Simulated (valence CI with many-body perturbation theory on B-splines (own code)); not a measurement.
## A CI+MBPT run for Pa76+

Computed by configuration interaction combined with many-body perturbation theory (CI+MBPT): five valence electrons over a frozen Dirac-Fock core [Ne], a basis of 6 s, 6 p, 5 d, 3 f, 1 g functions for each j, with the two-electron term Σ2, the three-electron term Σ3, Breit, model QED; selected single and double excitations, second order for the rest, scaled by the run's own slope (own B-spline code, finite nucleus).

Command, and the settings that its task file holds:

```sh
python run_cv.py task.json out
```

```
atom Pa  Z=91  mass_number=231  rms_radius_fm=5.6995
core [Ne]
valence 3s2 3p3
avg = 1
basis = S
breit = 1
cap = 10000
capref = 1200
cscale = 1
de = 0.0
dress = 0
eps = 2e-08
extrap = 1
h = 0.27
hh = 1
l2 = 3
lcore = 6
maxit = 60
n2 = 5
natural = 1
nlev = 20
nno = [3, 3, 3, 2, 1]
nroot = 26
nsp = [3, 3, 2, 1, 0]
pt2 = 1
qed = 1
rpa = 1
s1 = 0
s2 = 1
s3 = 1
screen = 1
tol = 2e-05
whole = 1
```

It took 18 s on 1 thread of Arm Neoverse V1, on a shared host.

Log. The first blocks belong to the next ion, which gives the ionisation energy. Fields: 2J, parity (1 odd), roots, reference size, generating configurations, candidates as configurations/state functions, variational space P, stored matrix elements, Davidson steps; e2 is the range of second-order energies in hartree. The first line gives the box (bohr), its intervals, the orbitals and the steps of their self-consistent field. Window is the range of levels sought, series limit the energy at which the first omitted orbital would enter, core excitation an estimate of the first excitation out of the core, left out the lowest levels not solved, and shifts from estimates the range by which levels moved from their first estimate, all in cm⁻¹.

```
rmax 1.1 intervals 53 orbitals 36 references ['3s2 3p3', '3s2 3p2 3d', '3s 3p4', '3s2 3p 3d2', '3s 3p3 3d'] scf 3 t 0.7
2J=0 par=0 roots 2 ref 24 generators 6 cand 2710/4112 P 723/1000 nnz 0 it 0
2J=0 par=0 roots 2 ref 24 generators 8 cand 2457/4106 P 1436/2153 nnz 0 it 5
   second order: generators 8 cand 1744/2953 e2 -0.00001 -0.00000
reference levels 559, estimated 68, window 12141843 1/cm; series limit 52479004, core excitation 101594881
2J=3 par=1 roots 5 ref 66 generators 7 cand 5381/44594 P 942/3581 nnz 1.3e+06 it 5
2J=3 par=1 roots 5 ref 66 generators 16 cand 7017/63429 P 2079/9993 nnz 9e+06 it 7
   second order: generators 25 cand 8136/94244 e2 -0.00132 -0.00034
2J=3 par=0 roots 7 ref 71 generators 9 cand 5936/48019 P 889/3586 nnz 1.4e+06 it 5
2J=3 par=0 roots 7 ref 71 generators 18 cand 7044/67280 P 2036/10000 nnz 8.4e+06 it 7
   second order: generators 27 cand 8645/93987 e2 -0.00296 -0.00078
2J=5 par=0 roots 7 ref 74 generators 9 cand 5994/56542 P 860/3582 nnz 1.4e+06 it 5
2J=5 par=0 roots 7 ref 74 generators 20 cand 7669/90131 P 1922/9992 nnz 8.6e+06 it 9
   second order: generators 25 cand 7849/100260 e2 -0.00371 -0.00165
2J=5 par=1 roots 4 ref 65 generators 6 cand 5474/52548 P 823/3577 nnz 1.4e+06 it 5
2J=5 par=1 roots 4 ref 65 generators 12 cand 6898/78309 P 1907/9992 nnz 9.1e+06 it 9
   second order: generators 21 cand 8818/116507 e2 -0.00142 -0.00101
2J=1 par=1 roots 4 ref 41 generators 7 cand 5372/27568 P 1162/3557 nnz 1.2e+06 it 5
2J=1 par=1 roots 4 ref 41 generators 14 cand 6370/35026 P 2750/9999 nnz 8.2e+06 it 7
   second order: generators 22 cand 6766/47012 e2 -0.00015 -0.00009
2J=1 par=0 roots 5 ref 44 generators 8 cand 5656/32015 P 1177/3556 nnz 1.2e+06 it 5
2J=1 par=0 roots 5 ref 44 generators 19 cand 7179/41805 P 2711/9998 nnz 7.7e+06 it 8
   second order: generators 25 cand 6537/41856 e2 -0.00063 -0.00025
2J=7 par=0 roots 4 ref 54 generators 7 cand 5836/65981 P 739/3563 nnz 1.6e+06 it 5
2J=7 par=0 roots 4 ref 54 generators 10 cand 6687/76684 P 1645/9980 nnz 9.7e+06 it 5
   second order: generators 18 cand 6783/80931 e2 -0.00351 -0.00173
2J=9 par=0 roots 2 ref 34 generators 4 cand 3850/44823 P 845/3543 nnz 1.5e+06 it 4
2J=9 par=0 roots 2 ref 34 generators 9 cand 5738/59815 P 1774/9992 nnz 1e+07 it 5
   second order: generators 14 cand 5960/64676 e2 -0.00084 -0.00063
2J=7 par=1 roots 2 ref 51 generators 6 cand 5281/55588 P 807/3566 nnz 1.5e+06 it 4
2J=7 par=1 roots 2 ref 51 generators 9 cand 6672/80068 P 1599/10000 nnz 1.1e+07 it 5
   second order: generators 16 cand 6599/80413 e2 -0.00195 -0.00109
left out: unestimated 17757746, estimated 13838060, shifts from estimates -123 to 51
operators 0.5
```

The Davidson iterations converged. The settings are bad on purpose, so the numbers may not be properties of the ion.

No measured spectrum was set against this ion. As an estimate, large intervals hold to a few tenths of a per cent, small ones and those within an open d or f shell to about a per cent. Among the levels kept, up to 810 cm⁻¹ of a level comes from second order outside the variational space, and about a tenth of that is noise between levels of different J, which matters for small intervals.

```
Valence energy                            : -2051.723 hartree
Ionisation energy                         : 9948.4 eV (NIST: 9950 ± 110 eV (theoretical))
Reference configurations for the orbitals : 3s2 3p3, 3s2 3p2 3d, 3s 3p4, 3s2 3p 3d2, 3s 3p3 3d
Radial orbitals                           : 36
Box radius                                : 1.095 bohr
Largest variational space                 : 10000
Lowest levels                             : (3s^2 3p1/2^2 3p3/2) J=3/2 0.0, (3s^2 3p1/2^2 3d3/2) J=3/2 300.7, (3s^2 3p1/2^2 3d5/2) J=5/2 530.2, (3s^2 3p1/2 3p3/2^2) J=3/2 961.9, (3s^2 3p1/2 3p3/2^2) J=5/2 976.2, (3s^2 3p1/2 3p3/2^2) J=1/2 996.7, (3s 3p1/2^2 3p3/2^2) J=5/2 1209.1, (3s 3p1/2^2 3p3/2^2) J=3/2 1241.5, (3s 3p1/2^2 3p3/2^2) J=1/2 1248.9, (3s^2 3p1/2 3p3/2 3d3/2) J=5/2 [a] 1257.8, (3s^2 3p1/2 3p3/2 3d3/2) J=1/2 [a] 1263.1, (3s^2 3p1/2 3p3/2 3d3/2) J=3/2 [a] 1264.9, (3s^2 3p1/2 3p3/2 3d3/2) J=7/2 1273.1, (3s^2 3p1/2 3p3/2 3d3/2) J=5/2 [b] 1314.4 eV
```

Levels are named by their leading jj configuration (3d3/2^4 stands for four electrons in 3d with j = 3/2), which in mixed levels can hold well under half, so a name can repeat and another be missing. Letters in brackets count levels of one name in rising energy.
